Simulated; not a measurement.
Values are calculated unless marked as measured or tabulated.
Isoelectronic series with 20 electrons, all held in the configuration [Ar] 4s2, which need not be the ground one along the series. Code: a radial shooting solver on a logarithmic mesh with Libxc functionals. Model: scalar-relativistic Kohn-Sham, r2SCAN, spin-unpolarised, spherical densities, finite nucleus; meta-GGA in the generalised Kohn-Sham scheme; Fermi nuclear charge, rms radius of each element as measured or else 0.836 A^(1/3) + 0.57 fm. Total energies (hartree) and mean radii <r> (bohr):

ion    E (hartree)      4s      3p       3s
Ca      -680.51084   4.079   1.270    1.157
Ni8+   -1493.38116   1.503  0.6802   0.6734
Kr16+  -2642.97262  0.9749  0.4684   0.4746
Ru24+  -4140.00677  0.7234  0.3571   0.3651
Te32+  -5999.62519  0.5737  0.2879   0.2951
Nd40+   -8241.8788  0.4735  0.2406   0.2463
Er48+  -10892.8181  0.4012  0.2060   0.2100
Os56+  -13986.5686  0.3461  0.1796   0.1818
Po64+  -17567.9033  0.3025  0.1587   0.1590
U72+   -21696.1738  0.2668  0.1417   0.1401
Fm80+  -26455.3911  0.2367  0.1276   0.1238
Hs88+  -31961.4925  0.2107  0.1156   0.1096
Lv96+  -38383.0167  0.1877  0.1053  0.09690

Run times: 13 timed runs behind this took 0.05 to 0.06 s of wall time each (median 0.05 s), on one thread (processor not recorded).
